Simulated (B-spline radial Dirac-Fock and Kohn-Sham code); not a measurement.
Magnetic form factor of the 6d shell of Cm

System: the free curium atom, [Rn] 5f7 6d1 7s1 7p1 (an excited configuration).

Input file task.json (cfg lists n, l and occupation; rrms is the nuclear radius in fm):

```json
{"items": [{
  "Z": 96,
  "q": 0,
  "cfg": [[1, 0, 2], [2, 0, 2], [2, 1, 6], [3, 0, 2], [3, 1, 6], [3, 2, 10], [4, 0, 2], [4, 1, 6], [4, 2, 10], [4, 3, 14], [5, 0, 2], [5, 1, 6], [5, 2, 10], [5, 3, 7], [6, 0, 2], [6, 1, 6], [6, 2, 1], [7, 0, 1], [7, 1, 1]],
  "A": 247,
  "rrms": 5.8153,
  "do": ["scatter"],
  "s": [0.0, 0.05, 0.1, 0.15, 0.2, 0.25, 0.3, 0.35, 0.4, 0.45, 0.5, 0.6, 0.7, 0.8, 0.9, 1.0, 1.1, 1.2, 1.4, 1.6, 1.8, 2.0, 2.5, 3.0, 3.5, 4.0, 5.0, 6.0],
  "pz": [0, 0.1, 0.2, 0.3, 0.4, 0.5, 0.6, 0.8, 1.0, 1.2, 1.4, 1.6, 1.8, 2.0, 2.5, 3.0, 4.0, 5.0, 7.0, 10.0, 15.0, 20.0, 30.0, 40.0, 60.0, 100.0],
  "hv_scatter": [1000, 5000, 8047.8, 17479.3, 20000, 50000, 200000, 500000]
}]}
```

Command: `python xray_run.py task.json out`

Calculated with a B-spline atomic structure program, using relativistic Hartree-Fock (Dirac-Fock) wave functions, averaged over the configuration. ⟨j_K⟩ is the integral of the 6d radial density with the spherical Bessel function j_K(4πsr), s = sin θ/λ.

```tsv
s (Å⁻¹)	⟨j0⟩	⟨j2⟩	⟨j4⟩
0	1.0000	0.0000	0.0000
0.05	0.8283	0.0656	0.0022
0.1	0.4788	0.1741	0.0226
0.15	0.1900	0.2180	0.0611
0.2	0.0332	0.1932	0.0944
0.25	-0.0254	0.1392	0.1086
0.3	-0.0331	0.0855	0.1049
0.35	-0.0215	0.0442	0.0901
0.4	-0.0066	0.0173	0.0710
0.45	0.0053	0.0022	0.0520
0.5	0.0124	-0.0044	0.0353
0.6	0.0150	-0.0041	0.0122
0.7	0.0099	0.0016	0.0013
0.8	0.0039	0.0060	-0.0016
0.9	-0.0001	0.0076	-0.0007
1	-0.0018	0.0069	0.0014
1.1	-0.0017	0.0051	0.0032
1.2	-0.0008	0.0031	0.0043
1.4	0.0014	0.0002	0.0042
1.6	0.0023	-0.0006	0.0026
```

Radial moments of the shell: ⟨r²⟩ = 10.34, ⟨r⁴⟩ = 202.4, ⟨r⁶⟩ = 6930 in powers of bohr.
